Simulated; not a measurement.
Tb12+, 53 electrons, occupied as [Kr] 4d10 4f4 5s2 5p1 (not the ground configuration). All-electron calculation, scalar-relativistic Kohn-Sham, PBEsol, spin-polarised, spherical densities, finite nucleus; open shells are filled with parallel spins first (spin-orbit coupling, left out, can overturn this in heavy ions); Fermi nuclear charge, rms radius 5.06 fm. Program: a radial shooting solver on a logarithmic mesh with Libxc functionals.

Unscreened Slater integrals over Kohn-Sham orbitals (hartree). They are taken over the spin-up orbitals.

| integral | value |
|---|---|
| F0(5p,5p) | 0.74690 |
| F2(5p,5p) | 0.40666 |
| F0(5p,4f) | 0.89610 |
| F2(5p,4f) | 0.31629 |
| G2(5p,4f) | 0.12364 |
| G4(5p,4f) | 0.10734 |
| F0(5p,5s) | 0.77431 |
| G1(5p,5s) | 0.52928 |
| F0(5p,4d) | 0.91144 |
| F2(5p,4d) | 0.29897 |
| G1(5p,4d) | 0.086762 |
| G3(5p,4d) | 0.087403 |
| F0(4f,4f) | 1.3889 |
| F2(4f,4f) | 0.69872 |
| F4(4f,4f) | 0.44693 |
| F6(4f,4f) | 0.32409 |
| F0(4f,5s) | 0.95179 |
| G3(4f,5s) | 0.14275 |
| F0(4f,4d) | 1.4374 |
| F2(4f,4d) | 0.71641 |
| F4(4f,4d) | 0.46446 |
| G1(4f,4d) | 0.83085 |
| G3(4f,4d) | 0.53535 |
| G5(4f,4d) | 0.38248 |
| F0(5s,5s) | 0.80655 |
| F0(5s,4d) | 0.96970 |
| G2(5s,4d) | 0.11218 |
| F0(4d,4d) | 1.5038 |
| F2(4d,4d) | 0.76821 |
| F4(4d,4d) | 0.51654 |

Derived for the open shells (J is the average intra-shell exchange parameter used in DFT+U). 4f: F4/F2 = 0.640, F6/F2 = 0.464, J = (286 F2 + 195 F4 + 250 F6)/6435 = 0.05719 hartree. 5p: J = F2/5 = 0.08133 hartree.

The run behind this took 0.27 s of wall time on one thread (processor not recorded).
